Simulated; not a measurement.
Gas-phase electronic energies from the program, PBE0-D4/def2-TZVP geometries. CBS: MP2 limit from def2 TZ/QZ plus the TZ coupled-cluster correction, frozen cores. For Ge outer-core shells are correlated without core-valence functions, which leaves a few kJ/mol of doubt a bond. Scalar relativity is left out up to krypton. One conformer a species, not always the lowest.

Reaction (formal exchange of groups at a C–C bond): `CCC#CCCCCC` + `C[CH2][GeH]` → `C[CH2][Ge][CH2]C` + `CCC#CCCC`

```json
{"species": "`CCC#CCCCCC`", "CCSD(T)/CBS(def2) energy (Eh)": "-352.06881"}
{"species": "`C[CH2][GeH]`", "CCSD(T)/CBS(def2) energy (Eh)": "-2155.77935"}
{"species": "`C[CH2][Ge][CH2]C`", "CCSD(T)/CBS(def2) energy (Eh)": "-2234.31111"}
{"species": "`CCC#CCCC`", "CCSD(T)/CBS(def2) energy (Eh)": "-273.54652"}
```

(1) Work out ΔE.

Largest T1 diagnostic among the species: 0.011.

Answers

(1) ΔE = (-2234.31111) + (-273.54652) − (-352.06881) − (-2155.77935) = -0.00947 Eh = -5.9 kcal/mol.

From PBE to PBE0 (25 % exact exchange), in def2-TZVPP and without D4, ΔE moves by +0.7 kcal/mol. In def2-TZVPP, CCSD(T) changes the Hartree–Fock value by −4.0 kcal/mol (the triples alone add −0.7 kcal/mol) and MP2 changes it by −5.4 kcal/mol. Leaving LDA and LC-ωPBE aside and taking each functional with its dispersion term where it has one, the values, not all of them listed here, spread over 2.9 kcal/mol, from BLYP-D4 to B97M-V.

Wall times of runs on species here (9 to 25 atoms): BLYP-D4/def2-TZVPP single point (4 runs), 0.55 to 15 s each on 2 to 4 threads, plus one NVIDIA H100 GPU for 3 of the runs; PBE0-D4/def2-TZVP vibrational analysis (2 runs), 28 s to 3.3 min each on 2 to 4 threads, plus one NVIDIA H100 GPU for one of the runs. They ran on AMD EPYC 7R13 or AMD EPYC 9R45. The hosts and some GPUs were shared, so the times are rough. The program was a development build.
